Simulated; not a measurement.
Species: Sc8+. Configuration: [Ne] 3s1 3p1 3d1 (not the ground configuration). Calculated with a radial shooting solver on a logarithmic mesh with Libxc functionals: non-relativistic Kohn-Sham, r2SCAN, spin-unpolarised, spherical densities, point nucleus; meta-GGA in the generalised Kohn-Sham scheme.

X-ray form factor f0, the Fourier transform of the density (f0(0) = 13):

sin(theta)/lambda (1/angstrom)  f0 (electrons)
0.05                                    12.924
0.1                                     12.701
0.15                                    12.352
0.2                                     11.902
0.25                                    11.386
0.3                                     10.833
0.4                                      9.726
0.5                                      8.726
0.6                                      7.874
0.8                                      6.514
1                                        5.389
1.25                                     4.174
1.5                                      3.206
2                                        2.030

Timing: the run behind this took 0.07 s of wall time on one thread (processor not recorded).
